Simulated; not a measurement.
Results of a calculation; reference values are marked as such.
All-electron atom: Tb in [Kr] 4d10 4f9 5s2 5p4 6s2 5f2 (not the ground configuration). Code: a radial shooting solver on a logarithmic mesh with Libxc functionals. Model: Dirac Kohn-Sham, revPBE, spin-unpolarised, spherical densities, finite nucleus; open shells fill j = l - 1/2 first; Fermi nuclear charge, rms radius 5.06 fm.

Unscreened Slater integrals over Kohn-Sham orbitals (eV). Large and small components are both included. Empty in this configuration: 5d3/2.

| integral | value |
|---|---|
| F0(5f5/2,5f5/2) | 2.4821 |
| F2(5f5/2,5f5/2) | 1.2583 |
| F4(5f5/2,5f5/2) | 0.81153 |
| F0(5f5/2,6s1/2) | 3.2500 |
| G3(5f5/2,6s1/2) | 0.32636 |
| F0(5f5/2,4f7/2) | 3.3357 |
| F2(5f5/2,4f7/2) | 0.11668 |
| F4(5f5/2,4f7/2) | 0.030770 |
| G2(5f5/2,4f7/2) | 0.028071 |
| G4(5f5/2,4f7/2) | 0.019466 |
| G6(5f5/2,4f7/2) | 0.014446 |
| F0(5f5/2,4f5/2) | 3.3362 |
| F2(5f5/2,4f5/2) | 0.11429 |
| F4(5f5/2,4f5/2) | 0.030179 |
| G0(5f5/2,4f5/2) | 0.031787 |
| G2(5f5/2,4f5/2) | 0.028008 |
| G4(5f5/2,4f5/2) | 0.019377 |
| F0(5f5/2,5d3/2) | 3.2940 |
| F2(5f5/2,5d3/2) | 0.45381 |
| G1(5f5/2,5d3/2) | 0.19678 |
| G3(5f5/2,5d3/2) | 0.11883 |
| F0(6s1/2,6s1/2) | 7.6165 |
| F0(6s1/2,4f7/2) | 9.8513 |
| G3(6s1/2,4f7/2) | 0.44112 |
| F0(6s1/2,4f5/2) | 9.8616 |
| G3(6s1/2,4f5/2) | 0.43179 |
| F0(6s1/2,5d3/2) | 8.7266 |
| G2(6s1/2,5d3/2) | 2.4275 |
| F0(4f7/2,4f7/2) | 29.535 |
| F2(4f7/2,4f7/2) | 13.739 |
| F4(4f7/2,4f7/2) | 8.5598 |
| F6(4f7/2,4f7/2) | 6.1410 |
| F0(4f7/2,4f5/2) | 29.741 |
| F2(4f7/2,4f5/2) | 13.844 |
| F4(4f7/2,4f5/2) | 8.6271 |
| G2(4f7/2,4f5/2) | 13.813 |
| G4(4f7/2,4f5/2) | 8.6088 |
| G6(4f7/2,4f5/2) | 6.1769 |
| F0(4f7/2,5d3/2) | 14.413 |
| F2(4f7/2,5d3/2) | 3.8555 |
| G3(4f7/2,5d3/2) | 1.5988 |
| G5(4f7/2,5d3/2) | 1.2038 |
| F0(4f5/2,4f5/2) | 29.951 |
| F2(4f5/2,4f5/2) | 13.952 |
| F4(4f5/2,4f5/2) | 8.6968 |
| F0(4f5/2,5d3/2) | 14.439 |
| F2(4f5/2,5d3/2) | 3.8097 |
| G1(4f5/2,5d3/2) | 1.9784 |
| G3(4f5/2,5d3/2) | 1.5563 |
| F0(5d3/2,5d3/2) | 11.364 |
| F2(5d3/2,5d3/2) | 5.9232 |

The run behind this took 0.22 s on one thread (processor not recorded).
